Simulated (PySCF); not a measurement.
Lewis adducts of Zr(F)4. Isolated molecules, 0 K electronic values unless said otherwise. One relaxed conformer stands for each flexible species; it need not be the lowest. Strings in code marks are SMILES.

The charge on the central atom (Mulliken) from two functionals at the same geometries (BP86-D3(BJ)/def2-SVP), both in PySCF: PBE-D3(BJ)/def2-TZVP and TPSSh-D3(BJ)/def2-TZVP. 

```tsv
species	TPSSh-D3(BJ)/def2-TZVP (e)
free Lewis acid ([Zr(F)4])	1.81
adduct with H2O ([Zr(F)4(H2O)])	1.79
adduct with CH3OH ([Zr(F)4(CH3OH)])	1.77
adduct with CH3CN ([Zr(F)4(CH3CN)])	1.75
```

Problem. What does PBE-D3(BJ)/def2-TZVP give for each?

Solution. 
- free Lewis acid ([Zr(F)4]): 1.64
- adduct with H2O ([Zr(F)4(H2O)]): 1.60
- adduct with CH3OH ([Zr(F)4(CH3OH)]): 1.58
- adduct with CH3CN ([Zr(F)4(CH3CN)]): 1.55
Over these rows, drawn at random from the members with no instability flagged (it was tested for open shells, ions and some series alone), PBE minus TPSSh-D3(BJ): mean -0.19 e, from -0.20 e to -0.18 e.
